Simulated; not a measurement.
Minus the highest occupied eigenvalue as an estimate of the ionisation energy, Al to Al12+. The LB94 potential has the -1/r tail that LDA and GGA lack but no energy functional. Method: scalar-relativistic Kohn-Sham, LB94 model potential, spin-polarised, spherical densities, finite nucleus; open shells are filled with parallel spins first; Fermi nuclear charge, rms radius 3.061 fm; computed with a radial shooting solver on a logarithmic mesh with Libxc functionals.

species  configuration     HOMO  -e(HOMO) (eV)  <r> (bohr)  IE, NIST (eV)       kind
Al        [Ne] 3s2 3p1    3p up          5.871        3.30          5.986       exp.
Al+           [Ne] 3s2       3s         19.219        2.30         18.829       exp.
Al2+          [Ne] 3s1    3s up         29.475        2.13         28.448       exp.
Al3+              [Ne]       2p         117.36       0.596         119.99       exp.
Al4+      [He] 2s2 2p5  2p down         151.31       0.566         153.83  semi-emp.
Al5+      [He] 2s2 2p4  2p down         187.60       0.539         190.49  semi-emp.
Al6+      [He] 2s2 2p3    2p up         236.55       0.510          241.8  semi-emp.
Al7+      [He] 2s2 2p2    2p up         279.75       0.489          284.6  semi-emp.
Al8+      [He] 2s2 2p1    2p up         324.99       0.470         330.21  semi-emp.
Al9+          [He] 2s2       2s         393.85       0.523          398.7  semi-emp.
Al10+         [He] 2s1    2s up         440.14       0.510         442.01     theory
Al11+             [He]       1s         2060.8       0.119         2086.0     theory
Al12+              1s1    1s up         2274.9       0.115         2304.1     theory

Reference values: NIST Atomic Spectra Database (exp. = measured, semi-emp. = semi-empirical, theory = theoretical value adopted there). Open shells are spherical and high-spin; term and fine-structure splittings are not resolved.

Cost: 13 timed runs behind this needed 0.02 to 3.7 s of wall time each (median 0.07 s), on one thread (processor not recorded).
